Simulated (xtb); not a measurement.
xtb input:

```bash
xtb mol.xyz --gfn 1 --sp --chrg 0 --uhf 1
```
mol.xyz:
```
14

C     -0.06979756     1.52270279     0.26646729
C     -0.48264306     0.09644613     0.11446172
C     -1.80841303    -0.23503826    -0.47278997
O      0.46272251    -0.83930226    -0.23054878
C      1.75793190    -0.71070509     0.33012951
H      0.73453541     1.66023414     0.99105625
H     -0.92064145     2.11629180     0.60048702
H      0.27559418     1.95374659    -0.68873706
H     -1.83854725    -0.03392981    -1.55600324
H     -2.03836987    -1.29242768    -0.33407184
H     -2.59658567     0.35869297    -0.00829571
H      2.27893852     0.17435800    -0.04501381
H      2.31084766    -1.59949505     0.03275104
H      1.70997881    -0.66348621     1.42260637
```

**Question.** Which total energy does the run end on?

**Answer.** -17.94661 Eh (GFN1-xTB).
